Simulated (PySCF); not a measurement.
CH4Si, charge -1, doublet, geometry from GFN2-xTB (a state made from the parent by changing its charge; the spin is typed, not shown lowest); B3LYP/6-31G*, COSMO(2-propanol) run with PySCF.

Here is a job for PySCF.
```python
from pyscf import gto, scf, dft, solvent

mol = gto.Mole()
mol.atom = '''
    C    -1.159299   -0.053261    0.364355
    Si    0.557141    0.023935   -0.214422
    H    -1.793332    0.790473    0.048519
    H    -1.687932   -0.989355    0.123706
    H     1.388186   -1.084375    0.371460
    H     1.248897    1.267727    0.272097
'''
mol.basis = '6-31g*'
mol.charge = -1
mol.spin = 1
mol.verbose = 4
mol.build()

mf = dft.UKS(mol)
mf.xc = 'b3lyp'
mf = mf.PCM()
mf.with_solvent.method = 'COSMO'
mf.with_solvent.eps = 19.264
mf.kernel()
```

What the program printed (banner, timings and long lists left out):

```
PySCF version 2.14.0

[INPUT] verbose = 4
[INPUT] num. atoms = 6
[INPUT] num. electrons = 25
[INPUT] charge = -1
[INPUT] spin (= nelec alpha-beta = 2S) = 1
[INPUT] symmetry False subgroup None
[INPUT] Mole.unit = angstrom
[INPUT] Symbol           X                Y                Z      unit          X                Y                Z       unit  Magmom
[INPUT]  1 C     -1.159299000000  -0.053261000000   0.364355000000 AA   -2.190757606482  -0.100648703120   0.688531162116 Bohr   0.0
[INPUT]  2 Si     0.557141000000   0.023935000000  -0.214422000000 AA    1.052843902766   0.045230594791  -0.405198855081 Bohr   0.0
[INPUT]  3 H     -1.793332000000   0.790473000000   0.048519000000 AA   -3.388906330419   1.493777478863   0.091687621838 Bohr   0.0
[INPUT]  4 H     -1.687932000000  -0.989355000000   0.123706000000 AA   -3.189729196889  -1.869609989969   0.233770459965 Bohr   0.0
[INPUT]  5 H      1.388186000000  -1.084375000000   0.371460000000 AA    2.623291349955  -2.049171766325   0.701957666231 Bohr   0.0
[INPUT]  6 H      1.248897000000   1.267727000000   0.272097000000 AA    2.360073287791   2.395656830716   0.514188809316 Bohr   0.0

nuclear repulsion = 49.5521069196959
number of shells = 22
number of NR pGTOs = 94
number of NR cGTOs = 40
basis = 6-31g*
ecp = {}

******** <class 'pyscf.solvent._attach_solvent.PCMUKS'> ********
method = PCMUKS
initial guess = minao
damping factor = 0
level_shift factor = 0
DIIS = <class 'pyscf.scf.diis.CDIIS'>
diis_start_cycle = 1
diis_space = 8
diis_damp = 0
SCF conv_tol = 1e-09
SCF conv_tol_grad = None
SCF max_cycles = 50
direct_scf = True
direct_scf_tol = 1e-13
number electrons alpha = 13  beta = 12
XC library pyscf.dft.libxc version 7.1.2
    S. Lehtola, C. Steigemann, M. J. T. Oliveira, and M. A. L. Marques,  SoftwareX 7, 1–5 (2018)
XC functionals = b3lyp
    P. J. Stephens, F. J. Devlin, C. F. Chabalowski, and M. J. Frisch,  J. Phys. Chem. 98, 11623 (1994)
radial grids:
    Treutler-Ahlrichs [JCP 102, 346 (1995); DOI:10.1063/1.469408] (M4) radial grids

becke partition: Becke, JCP 88, 2547 (1988); DOI:10.1063/1.454033
pruning grids: <function nwchem_prune>
grids dens level: 3
symmetrized grids: False
atomic radii adjust function: <function treutler_atomic_radii_adjust>
small_rho_cutoff = 0
******** <class 'pyscf.solvent.pcm.PCM'> (In testing) ********

WARN: PCM is an experimental feature. It is still in testing.
Features and APIs may be changed in the future.

lebedev_order = 29 (302 grids per sphere)
eps = 19.264
frozen = False
Set gradient conv threshold to 3.16228e-05
tot grids = 72536
PCM E_diel = -0.000216924023837295
Solvent Energy = -0.000216924023837295
init E= -329.76327814605

PCM E_diel = -0.0970695745301224
Solvent Energy = -0.0970695745301224
cycle= 1 E= -329.913887339593  delta_E= -0.151  |g|= 0.389  |ddm|= 1.53
PCM E_diel = -0.0951501307024983
Solvent Energy = -0.0951501307024983
cycle= 2 E= -329.782956462545  delta_E= 0.131  |g|= 0.584  |ddm|= 1.42
PCM E_diel = -0.0875925926865869
Solvent Energy = -0.0875925926865869
cycle= 3 E= -330.009720358589  delta_E= -0.227  |g|= 0.036  |ddm|= 1.01
PCM E_diel = -0.0877957067255152
Solvent Energy = -0.0877957067255152
cycle= 4 E= -330.011060741831  delta_E= -0.00134  |g|= 0.0244  |ddm|= 0.102
PCM E_diel = -0.0876042908564725
Solvent Energy = -0.0876042908564725
cycle= 5 E= -330.011549819227  delta_E= -0.000489  |g|= 0.00821  |ddm|= 0.045
PCM E_diel = -0.0876642322824939
Solvent Energy = -0.0876642322824939
cycle= 6 E= -330.011636539202  delta_E= -8.67e-05  |g|= 0.00346  |ddm|= 0.0245
PCM E_diel = -0.0876904624704558
Solvent Energy = -0.0876904624704558
cycle= 7 E= -330.011653719744  delta_E= -1.72e-05  |g|= 0.000322  |ddm|= 0.0151
PCM E_diel = -0.0876923526434284
Solvent Energy = -0.0876923526434284
cycle= 8 E= -330.01165394889  delta_E= -2.29e-07  |g|= 0.000124  |ddm|= 0.00146
PCM E_diel = -0.0876935791798407
Solvent Energy = -0.0876935791798407
cycle= 9 E= -330.011653977313  delta_E= -2.84e-08  |g|= 1.62e-05  |ddm|= 0.000656
PCM E_diel = -0.0876936355652209
Solvent Energy = -0.0876936355652209
cycle= 10 E= -330.011653978035  delta_E= -7.23e-10  |g|= 4.21e-06  |ddm|= 0.000107
PCM E_diel = -0.0876936650171539
Solvent Energy = -0.0876936650171539
Extra cycle  E= -330.011653978063  delta_E= -2.73e-11  |g|= 1.55e-06  |ddm|= 1.52e-05
converged SCF energy = -330.011653978063  <S^2> = 0.75718578  2S+1 = 2.0071729
```
